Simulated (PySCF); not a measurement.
H$_{4}$BP (SMILES BP), singlet, geometry from GFN2-xTB; CASSCF(6,4)/cc-pVDZ in PySCF.

This input is right and runs as meant.

Input for PySCF:
```python
from pyscf import gto, scf, mcscf
import numpy

mol = gto.Mole()
mol.atom = '''
    B     0.07134127   -0.41867794   -1.21274011
    H    -0.67566747   -0.00757747   -2.01214832
    H     0.80960934   -1.28310179   -1.48442153
    P    -0.09327619    0.11541410    0.54148181
    H    -0.30084876    1.47488928    0.45073191
    H     1.20934339    0.17796818    0.98731125
'''
mol.basis = 'cc-pvdz'
mol.verbose = 3
mol.build()

mf = scf.RHF(mol)
mf.kernel()
mc = mcscf.CASSCF(mf, 4, 6)
mc.fix_spin_(ss=0.0)
mc.kernel()
occ = numpy.linalg.eigvalsh(mc.fcisolver.make_rdm1(mc.ci, mc.ncas, mc.nelecas))[::-1]
ss = mc.fcisolver.spin_square(mc.ci, mc.ncas, mc.nelecas)[0]
print('natural occupations', occ.round(4), ' <S^2>', round(ss, 4))
```

It converges to -367.73609 Eh.

Edit:
```diff
 mf.kernel()
-mc = mcscf.CASSCF(mf, 4, 6)
+mc = mcscf.CASSCF(mf, 53, 6)
 mc.fix_spin_(ss=0.0)
```

**Question.** What does the program do after this edit?

**Answer.** The active space reaches past the basis. The run stops with an error: `AssertionError`.

Edit:
```diff
 mf.kernel()
-mc = mcscf.CASSCF(mf, 4, 6)
+mc = mcscf.CASSCF(mf, 4, 7)
 mc.fix_spin_(ss=0.0)
```

**Question.** What happens when this is run?

**Answer.** The active electrons leave an odd number for the core. The run stops with an error: `AssertionError`.
